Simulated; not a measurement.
Isolated molecules relaxed with PBE0-D4/def2-TZVP; ΔE leaves out vibrations. CCSD(T)/CBS is the MP2 limit (def2-TZVPP, def2-QZVPP) plus CCSD(T) − MP2 in def2-TZVPP, frozen cores. Functionals use def2-TZVPP. B3LYP here is the variant with VWN-RPA as its local correlation; programs differ in this. Each species was taken in one conformer, which may not be the lowest.

Consider the substitution at a C–C bond: `C=C(C)[SiH3]` + `[NH2][Al]([F])[Cl]` → `C[NH][Al]([F])[Cl]` + `C=C[SiH3]`.

`C=C(C)[SiH3]`:

Z-matrix (Å, degrees):
```
C
C 1 1.499
H 1 1.095 2 111.1
H 1 1.093 2 111.6 3 -120.8
H 1 1.095 2 111.1 3 118.3
Si 2 1.869 1 118.5 3 -58.7
C 2 1.332 1 122.0 3 121.3
H 6 1.490 2 110.4 1 -58.6
H 6 1.490 2 110.5 1 59.9
H 6 1.486 2 109.9 1 -179.4
H 7 1.085 2 122.1 1 180.0
H 7 1.089 2 121.5 1 -0.0
```

`[NH2][Al]([F])[Cl]`:

Cartesian coordinates in Å:
```
N -0.334 0.872 0.359
Al 0.297 -0.665 -0.176
F 1.235 -1.558 0.832
Cl -0.118 -1.396 -2.078
H -0.166 1.274 1.266
H -0.914 1.473 -0.202
```

`C[NH][Al]([F])[Cl]`:

Cartesian coordinates in Å:
```
C -0.411 -1.265 -0.089
N 0.287 -0.112 0.446
Al 0.299 1.524 -0.167
F -0.561 1.893 -1.517
Cl 1.388 3.018 0.787
H -1.127 -1.682 0.628
H -0.973 -0.980 -0.981
H 0.279 -2.065 -0.381
H 0.819 -0.331 1.275
```

`C=C[SiH3]`:

```xyz
9

C     0.449    0.103    1.474
C     0.562    0.426    0.189
Si   -0.557   -0.253   -1.132
H    -0.316   -0.585    1.824
H     1.111    0.509    2.234
H     1.350    1.121   -0.098
H    -1.283    0.845   -1.827
H    -1.542   -1.174   -0.505
H     0.225   -0.993   -2.160
```

```json
{"level": "ωB97M-V", "ΔE (eV)": "0.54"}
{"level": "B3LYP", "ΔE (eV)": "0.48"}
{"level": "BHLYP", "ΔE (eV)": "0.49"}
{"level": "CCSD/def2-TZVPP", "ΔE (eV)": "0.52"}
```

(1) What does CCSD(T)/CBS give? (Estimate.)

Largest T1 diagnostic among the species: 0.011.

## Answers

(1) The program gave: +0.55 eV. The listed levels differ from it by -0.01, -0.07, -0.06, -0.03 eV.

In def2-TZVPP, CCSD(T) changes the Hartree–Fock value by +0.08 eV (the triples alone add +0.01 eV) and MP2 changes it by +0.13 eV. At CCSD(T), def2-SVP lies −0.09 eV from the extrapolated value and def2-TZVPP −0.02 eV.

CCSD(T)/CBS has its own doubt, a few kJ/mol and more with outer-core shells, so smaller differences from it don't rank the levels.

Wall-clock times of runs on species here (6 to 12 atoms): CCSD(T)/def2-SVP single point (4 runs), 1.3 to 4.2 s each; PBE0-D4/def2-TZVPP single point (4 runs), 1.9 to 3.7 s each; wB97M-V/def2-TZVPP single point (4 runs), 6.5 to 13 s each; MP2/def2-QZVPP single point (4 runs), 9 to 29 s each; CCSD(T)/def2-TZVPP single point (4 runs), 19 s to 3.9 min each; PBE0-D4/def2-TZVP vibrational analysis (4 runs), 56 s to 3 min each. They ran on 2 to 4 threads of Arm Neoverse V2 or Intel Xeon Platinum 8375C (where recorded). Some hosts were shared, so the times are rough. The program was a development build.
